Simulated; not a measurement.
Reactions of CH₅GaOSi, SMILES `O=[CH][GaH][SiH3]`.

Program: an electronic-structure code. Geometries: PBE0-D4/def2-TZVP. ΔE: electronic, gas phase. CCSD(T)/CBS is the MP2 limit (def2-TZVPP, def2-QZVPP) plus CCSD(T) − MP2 in def2-TZVPP, frozen cores. This one scheme is used for every species, atoms too. For atomizations the MP2-based limit and the directly extrapolated one differ by several kJ/mol either way, and by 10 to 25 for some Ge, Se and Sn compounds, so smaller differences from it don't rank the levels. DFT in def2-TZVPP. B3LYP here is the variant with VWN-RPA as its local correlation; programs differ in this. Open shells (•) are unrestricted, without spin–orbit coupling. Spin–orbit coupling would lower the free atoms: a little for C, O, Si; clearly for Ga. For Ga outer-core shells are correlated without core-valence functions, so the limit isn't a true one: a few kJ/mol of doubt a bond, and 10 to 20 or more in all where bonds break to atoms. Scalar relativity is left out up to krypton. One conformer a species, not always the lowest.

```json
{"reaction": "`O=[CH][GaH][SiH3]` + `[SiH3]P` → `[SiH3][PH][GaH][SiH3]` + `C=O`", "B3LYP-D4 (kJ/mol)": "-84", "ωB97M-V (kJ/mol)": "-84", "B2PLYP (kJ/mol)": "-83"}
{"reaction": "`O=[CH][GaH][SiH3]` + `CC(=N)Cl` → `[CH3][GaH][SiH3]` + `N=C(Cl)C=O`", "B3LYP-D4 (kJ/mol)": "-16", "ωB97M-V (kJ/mol)": "-19", "B2PLYP (kJ/mol)": "-18"}
{"reaction": "`O=[CH][GaH][SiH3]` → C• + Ga• + 5 H• + O• + Si•", "B3LYP-D4 (kJ/mol)": "2790", "ωB97M-V (kJ/mol)": "2797", "B2PLYP (kJ/mol)": "2763"}
{"reaction": "`O=[CH][GaH][SiH3]` + HCl → `[SiH3][GaH][Cl]` + `C=O`", "B3LYP-D4 (kJ/mol)": "-154", "ωB97M-V (kJ/mol)": "-155", "B2PLYP (kJ/mol)": "-157"}
{"reaction": "`O=[CH][GaH][SiH3]` + `BSC#C` → `B[S][GaH][SiH3]` + `C#CC=O`", "B3LYP-D4 (kJ/mol)": "-193", "ωB97M-V (kJ/mol)": "-180", "B2PLYP (kJ/mol)": "-189"}
{"reaction": "`O=[CH][GaH][SiH3]` + `C=NB(C)F` → `C=NB(F)[SiH3]` + `[CH3][GaH][CH]=O`", "B3LYP-D4 (kJ/mol)": "51", "ωB97M-V (kJ/mol)": "52", "B2PLYP (kJ/mol)": "50"}
{"reaction": "`O=[CH][GaH][SiH3]` + `O=CO` → `O=COC=O` + `[SiH3][GaH2]`", "B3LYP-D4 (kJ/mol)": "3", "ωB97M-V (kJ/mol)": "0", "B2PLYP (kJ/mol)": "2"}
{"reaction": "`O=[CH][GaH][SiH3]` + `FB1CC1F` → `O=[CH][GaH][F]` + `FB1CC1[SiH3]`", "B3LYP-D4 (kJ/mol)": "-194", "ωB97M-V (kJ/mol)": "-200", "B2PLYP (kJ/mol)": "-204"}
```

(1) Give the CCSD(T)/CBS values in the same order. (Estimate.)

Largest T1 diagnostic: 0.017, for `O=COC=O`.

Results:

(1) The calculation gave: -91, -20, 2806, -154, -186, 48, 8, -202 kJ/mol.

Wall-clock times of runs on species here (2 to 12 atoms): PBE0-D4/def2-TZVPP single point (21 runs), 0.2 to 6 s each on 2 to 4 threads; wB97M-V/def2-TZVPP single point (21 runs), 0.8 to 21 s each on 2 to 4 threads; MP2/def2-QZVPP single point (16 runs), 8.5 to 34 s each on 2 to 4 threads, plus one NVIDIA H100 GPU for one of the runs; PBE0-D4/def2-TZVP vibrational analysis (19 runs), 1.5 s to 3.8 min each on 2 to 4 threads, plus one NVIDIA H100 GPU for one of the runs. They ran on various AMD EPYC, Arm Neoverse and Intel Xeon processors (where recorded). Some hosts and some GPUs were shared, so the times are rough. The program was a development build.
